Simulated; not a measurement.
Reaction (ligand exchange at the Si–C bond): `BC(B)[SiH3]` + `[OH][SbH2]` → `[SiH3][O][SbH2]` + `BCB`

Calculated with an electronic-structure code (gas phase, PBE0-D4/def2-TZVP geometries, no zero-point term in ΔE). CCSD(T)/CBS is the MP2 limit (def2-TZVPP, def2-QZVPP) plus CCSD(T) − MP2 in def2-TZVPP, frozen cores. Functionals use def2-TZVPP. B3LYP here is the variant with VWN-RPA as its local correlation; programs differ in this. HSE06 is defined as in plane-wave codes. def2 core potentials past Kr. For Sb outer-core shells are correlated without core-valence functions, which leaves a few kJ/mol of doubt a bond.

| level | ΔE (kcal/mol) | difference from CCSD(T)/CBS |
| --- | --- | --- |
| LDA (SPW92) | -9.7 | 6.3 |
| PBE-D4 | -11.6 | 4.4 |
| revPBE-D4 | -11.3 | 4.7 |
| BLYP-D4 | -16.5 | -0.5 |
| r2SCAN-D4 | -14.8 | 1.2 |
| B97M-V | -17.0 | -1.0 |
| PBE0-D4 | -13.4 | 2.6 |
| B3LYP-D4 | -17.8 | -1.8 |
| r2SCANh-D4 | -15.1 | 0.9 |
| HSE06-D4 | -13.3 | 2.7 |
| BHLYP-D4 | -20.5 | -4.5 |
| CAM-B3LYP-D4 | -19.0 | -3.0 |
| ωB97M-V | -15.9 | 0.1 |
| B2PLYP | -18.2 | -2.2 |
| PBE | -12.2 | 3.8 |
| revPBE | -13.2 | 2.8 |
| BLYP | -17.9 | -1.9 |
| r2SCAN | -14.9 | 1.1 |
| PBE0 | -13.9 | 2.1 |
| B3LYP | -18.7 | -2.7 |
| r2SCANh | -15.3 | 0.7 |
| HSE06 | -13.8 | 2.2 |
| BHLYP | -21.0 | -5.0 |
| CAM-B3LYP | -19.4 | -3.4 |
| LC-ωPBE | -15.6 | 0.4 |
| RPA@PBE/def2-TZVPP | -16.9 | -0.9 |
| HF/def2-SVP | -25.7 | -9.7 |
| MP2/def2-SVP | -17.4 | -1.4 |
| CCSD/def2-SVP | -18.4 | -2.4 |
| CCSD(T)/def2-SVP | -17.3 | -1.3 |
| HF/def2-TZVPP | -26.0 | -10.0 |
| SCS-MP2/def2-TZVPP | -18.2 | -2.2 |
| CCSD/def2-TZVPP | -17.8 | -1.8 |
| CCSD(T)/def2-TZVPP | -16.2 | -0.2 |
| HF/def2-QZVPP | -26.4 | -10.4 |
| MP2/def2-QZVPP | -16.1 | -0.1 |
| SCS-MP2/def2-QZVPP | -18.3 | -2.3 |
| HF/CBS(def2) | -26.4 | -10.4 |
| MP2/CBS(def2) | -15.9 | 0.1 |
| CCSD/CBS(def2) | -17.6 | -1.6 |
| CCSD(T)/CBS | -16.0 | 0 |

Largest T1 diagnostic among the species: 0.014.

From r2SCAN to r2SCAN0 (25 % exact exchange), in def2-TZVPP and without D4, ΔE moves by −0.8 kcal/mol. Leaving LDA and LC-ωPBE aside and taking each functional with its dispersion term where it has one, the values spread over 9.2 kcal/mol, from BHLYP-D4 to revPBE-D4. LDA lies +2.5 kcal/mol from PBE without D4. In def2-TZVPP, CCSD(T) changes the Hartree–Fock value by +9.8 kcal/mol (the triples alone add +1.5 kcal/mol) and MP2 changes it by +10.0 kcal/mol.

CCSD(T)/CBS has its own doubt, a few kJ/mol and more with outer-core shells, so smaller differences from it don't rank the levels.

Wall-clock times of runs on species here (5 to 12 atoms): revPBE-D4/def2-TZVPP single point (4 runs), 1 to 1.9 s each; PBE0-D4/def2-TZVPP single point (4 runs), 1.1 to 2.5 s each; BHLYP-D4/def2-TZVPP single point (4 runs), 1.2 to 2.5 s each; r2SCAN-D4/def2-TZVPP single point (4 runs), 2.4 to 4.7 s each; MP2/def2-QZVPP single point (4 runs), 4.6 to 13 s each; PBE0-D4/def2-TZVP vibrational analysis (4 runs), 27 to 90 s each. They ran on 2 threads of various AMD EPYC and Arm Neoverse processors. The hosts were shared, and the program was a development build.
